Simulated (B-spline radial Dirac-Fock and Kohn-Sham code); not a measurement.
## Auger decay of the 4d5/2 hole in Rn⁺

System: Rn⁺, [Xe] 4f14 5d10 6s1 6p6 (not the ground configuration).

Calculated with a radial atomic solver, using a relativistic independent-particle model: LDA orbitals of the hole state, radiative multipoles to third order, Auger rates from the Coulomb interaction with a continuum orbital, Dirac-Fock energies. Kinetic energies are configuration averages from the vacuum level; the two-hole energies are estimated from single-hole states.

```
transition  kinetic energy (eV)  width (meV)  share (%)
   N5-N6N7                29.74          195        3.1
   N5-N7N7                37.47          310        5.0
   N5-N7O1                    –          703       11.4
   N5-N7O2                110.0          734       11.9
   N5-N6O3                137.3          101        1.6
   N5-N7O3                144.2          716       11.6
   N5-N6O5                225.0          629       10.2
   N5-N7O4                226.9          628       10.1
   N5-N7O5                231.9         1160       18.8
   N5-N7P2                278.5         96.0        1.6
```

A dash stands for an energy that rests on an unreliable hole state.

Coster-Kronig rates are the weakest part of this model and often come out 1.5 to 2.5 times too large. The listed channels hold 85 % of the non-radiative rate. Summed by principal shells, of 6.19 eV in all: NNO 78.3 %, NNN 8.4 %, NOO 8.3 %, NNP 4.3 %, NOP 0.6 %.
